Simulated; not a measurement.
`[SiH3]C1O[SiH2]O1` and `FC1O[SiH2]O1` differ in one atom or group.

PBE0-D4/def2-TZVP geometries, multiplicity 1.

```csv
property,`[SiH3]C1O[SiH2]O1`
HOMO–LUMO gap (ωB97M-V/def2-TZVPP) / eV,10.87
size of the dipole moment (B3LYP/def2-TZVPP) / D,0.46
LUMO energy (PBE/def2-TZVPP) / eV,-1.63
HOMO energy (ωB97M-V/def2-TZVPP) / eV,-9.77
size of the dipole moment (ωB97M-V/def2-TZVPP) / D,0.41
HOMO energy (B3LYP/def2-TZVPP) / eV,-7.30
```

Task: Give the same properties after the change, and the shifts. (Estimate.)

Result: The calculation gave: 
| property | `FC1O[SiH2]O1` | shift |
| --- | --- | --- |
| HOMO–LUMO gap (ωB97M-V/def2-TZVPP) / eV | 12.41 | 1.54 |
| size of the dipole moment (B3LYP/def2-TZVPP) / D | 2.22 | 1.76 |
| LUMO energy (PBE/def2-TZVPP) / eV | -1.76 | -0.13 |
| HOMO energy (ωB97M-V/def2-TZVPP) / eV | -11.47 | -1.70 |
| size of the dipole moment (ωB97M-V/def2-TZVPP) / D | 2.19 | 1.78 |
| HOMO energy (B3LYP/def2-TZVPP) / eV | -8.96 | -1.66 |

With PBE0 the HOMO falls by 1.67 eV and the LUMO falls by 0.17 eV, so the gap widens by about 1.50 eV. PBE moves the HOMO by -1.53 eV and ωB97M-V by -1.70 eV. Dipoles are sizes alone; their direction can turn.

B3LYP here is the variant with VWN-RPA as its local correlation; programs differ in this.

Positive LUMOs are unbound, so they and the gaps depend on the basis.

Wall times of runs on species here (8 to 11 atoms): PBE0-D4/def2-TZVPP single point (2 runs), 2.5 to 3.9 s each on 2 to 4 threads; PBE0-D4/def2-TZVP vibrational analysis, 2.2 min on 2 threads. They ran on Arm Neoverse V2 or Intel Xeon Platinum 8375C. The hosts were shared, so the times are rough. The program was a development build.
